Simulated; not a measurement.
# Telling isomers of CHFInSi apart by their spectra

These gas-phase data were calculated for one isomer of CHFInSi at PBE0-D3(BJ)/def2-SVP (harmonic, unscaled wavenumbers; equilibrium rotational constants with average atomic masses):

```
rotational constants            : 40.61, 0.8437, 0.8265 GHz
all wavenumbers above 1500 cm⁻¹ : 3101
```

Candidates:

(1) `F/[Si]=[CH]/[In]`, a doublet
(2) `F[SiH]=[C][In]`, a doublet

Q: Which candidate do the data belong to?

A: Candidate (1). No mode falls between 2000 and 2380 cm⁻¹, where the Si–H stretch of (2) would stand.

The same quantities for all candidates:

```
     rotational constants (GHz)  wavenumbers above 1500 cm⁻¹  E above the lowest, PBE0-D3(BJ)/def2-SVP (kcal/mol)
(1)       40.61, 0.8437, 0.8265                         3102                                                  0.0
(2)        25.3, 0.7678, 0.7452                         2284                                                 15.4
```

Harmonic stretches to hydrogen usually lie a few per cent above observed fundamentals. Each candidate is one conformer. Open shells are spin-unrestricted. Atoms past krypton carry core potentials. Programs: an electronic-structure code.

Run times: 4 timed runs behind this (inputs of 5 atoms) needed 46 to 89 s of wall time each, on one thread of Intel Xeon Platinum 8375C (Ice Lake). Launch command: `dft run input.yaml --threads 1 --pin off --max-ram 2610MiB --events-out events.jsonl --progress --plain --runs-dir runs`. The hosts were shared with other jobs. The program was a development build.
